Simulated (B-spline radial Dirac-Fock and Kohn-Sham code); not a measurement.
## Auger decay of the L2 hole in Es³⁺

System: the Es³⁺ ion in the configuration [Rn] 5f10, inside a Watson sphere of charge -3 and radius 1.6 Å (a model of the Madelung potential; inside it an electron's potential energy is raised by 27.0 eV).

The run's input, task.json:

```json
{"items": [{
  "Z": 99,
  "q": 3,
  "cfg": [[1, 0, 2], [2, 0, 2], [2, 1, 6], [3, 0, 2], [3, 1, 6], [3, 2, 10], [4, 0, 2], [4, 1, 6], [4, 2, 10], [4, 3, 14], [5, 0, 2], [5, 1, 6], [5, 2, 10], [5, 3, 10], [6, 0, 2], [6, 1, 6]],
  "A": 252,
  "rrms": 5.8505,
  "watson": [-3, 1.6],
  "do": ["binding", "quiet", "decay"],
  "holes": ["K", "L1", "L2", "L3", "M1", "M2", "M3", "M4", "M5", "N1", "N2", "N3", "N4", "N5", "N6", "N7"]
}]}
```

Run with: `python xray_run.py task.json out`

Level of theory: a relativistic independent-particle model: LDA orbitals of the hole state, radiative multipoles to third order, Auger rates from the Coulomb interaction with a continuum orbital, Dirac-Fock energies; a radial B-spline solver. Kinetic energies are configuration averages from the vacuum level; the two-hole energies are estimated from single-hole states.

```
transition  kinetic energy (eV)  width (meV)  share (%)
   L2-L3M3                72.26          222        3.8
   L2-L3M4                698.4         1320       22.5
   L2-L3M5                960.7          285        4.9
   L2-L3N2               3712.8          268        4.6
   L2-L3N3               4076.1         49.7        0.8
   L2-L3N4               4380.1          270        4.6
   L2-L3N5               4447.1         61.7        1.1
   L2-L3O2               5084.0         63.4        1.1
   L2-L3O4               5299.5         56.9        1.0
   L2-M1M2              12205.5          162        2.8
   L2-M2M2              12602.3          159        2.7
   L2-M2M3              13919.6          364        6.2
   L2-M2M4              14569.8          156        2.7
   L2-M2M5              14807.7          217        3.7
   L2-M3M4              15865.3          177        3.0
   L2-M4M4              16503.3          120        2.1
   L2-M4M5              16752.2          482        8.2
   L2-M2N2              17540.5         70.7        1.2
   L2-M2N3              17897.0         95.8        1.6
   L2-M2N5              18267.1         56.6        1.0
   L2-M3N2              18835.6         63.4        1.1
   L2-M4N4              20151.6         51.7        0.9
   L2-M4N5              20214.2          115        2.0
   L2-M5N4              20398.1         83.9        1.4
```

Coster-Kronig rates are the weakest part of this model and often come out 1.5 to 2.5 times too large. The listed channels hold 85 % of the non-radiative rate. Summed by principal shells, of 5.85 eV in all: LMM 32.8 %, LLM 31.2 %, LMN 14.9 %, LLN 12.0 %, LMO 3.4 %, LLO 2.6 %.

Values without a named source are computed, but for edge energies of neutral atoms, which are taken from tables.
